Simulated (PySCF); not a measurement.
Electronic absorption of (Me)3Ti-NH-SiH3

Species: (Me)3Ti-NH-SiH3, C₃H₁₃NSiTi (singlet state).
Cartesian coordinates in Å at the PBE0-D3(BJ)/def2-SVP level; atoms count from 1:
```
atom  x, y, z in Å
Ti1    0.044    0.273    0.401
C2     2.054   -0.038    0.060
C3    -0.656   -1.419    1.349
C4    -0.177    1.866    1.688
N5    -0.865    0.523   -1.220
Si6   -0.851   -0.626   -2.532
H7     2.230   -1.048   -0.348
H8     2.580    0.053    1.028
H9     2.460    0.709   -0.642
H10   -0.566   -2.315    0.713
H11   -1.715   -1.281    1.627
H12   -0.060   -1.570    2.268
H13    0.273    1.606    2.662
H14    0.336    2.756    1.285
H15   -1.244    2.102    1.843
H16   -1.418    1.370   -1.363
H17   -0.261   -0.059   -3.786
H18   -0.008   -1.775   -2.083
H19   -2.220   -1.132   -2.864
```

Level of theory: TDDFT PBE0/def2-SVPD, vertical, gas phase, core orbitals frozen in the response in PySCF 2.14.0, density-fitted response routines.

**Question.** List the vertical singlet excitations with oscillator strengths and describe the spectrum.

**Answer.** 

| state | E (eV) | E (kJ/mol) | λ (nm) | f | main configurations (H = HOMO, L = LUMO) |
| --- | --- | --- | --- | --- | --- |
| S1 | 3.68 | 355 | 337.1 | 0.0003 | H→L (77%), H-3→L (14%) |
| S2 | 3.89 | 376 | 318.6 | 0.0001 | H-1→L (78%), H→L+1 (11%) |
| S3 | 4.01 | 387 | 309.2 | 0.0007 | H-1→L+1 (94%) |
| S4 | 4.16 | 401 | 298.1 | 0.0014 | H→L+1 (65%), H-1→L (17%), H-3→L+1 (11%) |
| S5 | 4.41 | 425 | 281.3 | 0.0001 | H-2→L (70%), H-3→L (22%) |
| S6 | 4.59 | 443 | 269.9 | 0.0009 | H-3→L (53%), H→L (17%), H-2→L (17%) |
| S7 | 4.69 | 452 | 264.4 | 0.0021 | H-2→L+1 (67%), H-3→L+1 (19%) |
| S8 | 5.06 | 489 | 244.8 | 0.044 | H-3→L+1 (50%), H-1→L+3 (15%), H→L+1 (14%) |
| S9 | 5.10 | 492 | 243.1 | 0.0014 | H→L+2 (79%) |
| S10 | 5.18 | 500 | 239.4 | 0.0087 | H→L+3 (67%), H-1→L+5 (8%) |
| S11 | 5.20 | 502 | 238.4 | 0.0073 | H-1→L+3 (42%), H-1→L+2 (34%), H-3→L+1 (8%) |
| S12 | 5.50 | 531 | 225.3 | 0.0037 | H-1→L+2 (36%), H-1→L+3 (23%), H→L+5 (11%) |
| S13 | 5.69 | 549 | 218.0 | 0.0002 | H-2→L+3 (51%), H→L+5 (20%), H-3→L+3 (16%) |
| S14 | 5.73 | 553 | 216.4 | 0.0038 | H-3→L+2 (43%), H-1→L+5 (22%), H→L+2 (13%) |
| S15 | 5.80 | 560 | 213.6 | 0.0077 | H-3→L+3 (37%), H-1→L+5 (18%), H→L+3 (15%) |

Triplets, Tamm–Dancoff:

```tsv
state	E (eV)	λ (nm)	main configurations (H = HOMO, L = LUMO)
T1	3.34	371.6	H→L (75%), H-3→L (17%)
T2	3.44	360.5	H-1→L (92%)
T3	3.63	341.4	H→L+1 (76%), H-3→L+1 (12%)
T4	3.65	339.5	H-1→L+1 (92%)
```

The lowest singlet lies at 3.68 eV (337 nm, ultraviolet) and is dark (f under 0.0005); its leading configuration is HOMO→LUMO (77%). The strongest level in the table is S8 at 5.06 eV (245 nm, f = 0.044). For S1 the Löwdin share of titanium is 24% in HOMO and 82% in LUMO; for S8 the Löwdin share of titanium is 21% in HOMO-3 and 79% in LUMO+1. The oscillator strengths of these states sum to 0.082; summed over the whole spectrum of an exact calculation they would give the number of electrons, 74 (Thomas–Reiche–Kuhn). Of the 15 states listed, 1 reaches f = 0.01 and 4 stay under 0.0005. The listed states span 2.13 eV, and the widest gap between neighbours is 0.38 eV (S7 to S8). Only the lowest 15 singlets were computed, as vertical energies without vibronic structure.

On one thread of an Intel Xeon at 2.50 GHz, on a shared host, this took 3.2 min (with the writing of density and orbital grids) and 1.2 GiB of memory at its peak.
